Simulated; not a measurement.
Problem. Pu+, configuration [Rn] 5f6 7s1. All-electron calculation, Dirac Kohn-Sham, PBE, spin-unpolarised, spherical densities, point nucleus; open shells are shared between the two j in proportion to 2j + 1. Program: a radial shooting solver on a logarithmic mesh with Libxc functionals. Some entries of the table are withheld. Estimate them.

| orbital | occ. | eigenvalue (Ry) | <r> (bohr) | <r^2> (bohr^2) |
|---|---|---|---|---|
| 1s1/2 | 2 | -8974.853 | 0.01320 | 0.0002456 |
| 2s1/2 | 2 | -1690.047 | 0.05462 | 0.003608 |
| 2p1/2 | 2 | -1630.202 | 0.04412 | 0.002476 |
| 2p3/2 | 4 | -1316.724 | 0.05464 | 0.003640 |
| 3s1/2 | 2 | (1) | 0.1424 | 0.02336 |
| 3p1/2 | 2 | -402.6863 | 0.1336 | 0.02096 |
| 3p3/2 | 4 | -330.0379 | 0.1525 | 0.02705 |
| 3d3/2 | 4 | -287.7444 | 0.1313 | 0.02024 |
| 3d5/2 | 6 | -273.1965 | 0.1369 | 0.02186 |
| 4s1/2 | 2 | -111.1113 | 0.3089 | 0.1079 |
| 4p1/2 | 2 | -98.85013 | 0.3069 | 0.1074 |
| 4p3/2 | 4 | -79.70424 | 0.3440 | 0.1344 |
| 4d3/2 | 4 | -60.36287 | 0.3398 | 0.1330 |
| 4d5/2 | 6 | -56.86913 | 0.3508 | 0.1415 |
| 4f5/2 | 6 | (2) | 0.3379 | 0.1335 |
| 4f7/2 | 8 | (3) | 0.3433 | 0.1376 |
| 5s1/2 | 2 | -25.12205 | 0.6398 | 0.4577 |
| 5p1/2 | 2 | -20.29308 | 0.6641 | (4) |
| 5p3/2 | 4 | -15.64706 | 0.7437 | (5) |
| 5d3/2 | 4 | -8.61254 | 0.8283 | 0.7796 |
| 5d5/2 | 6 | -7.92260 | 0.8565 | 0.8336 |
| 6s1/2 | 2 | -4.03915 | 1.420 | 2.254 |
| 6p1/2 | 2 | -2.65335 | 1.593 | 2.858 |
| 6p3/2 | 4 | -1.92729 | 1.849 | 3.857 |
| 7s1/2 | 1 | -0.65689 | 3.774 | 15.98 |
| 5f5/2 | 2.57143 | -0.63092 | 1.389 | 2.445 |
| 5f7/2 | 3.42857 | -0.55595 | 1.447 | 2.684 |

Solution. 
(1) 3s1/2 eigenvalue (Ry): -429.7735
(2) 4f5/2 eigenvalue (Ry): -31.42456
(3) 4f7/2 eigenvalue (Ry): -30.49712
(4) 5p1/2 <r^2> (bohr^2): 0.4954
(5) 5p3/2 <r^2> (bohr^2): 0.6208

Time and hardware: the run behind this took 0.24 s on one thread (processor not recorded).
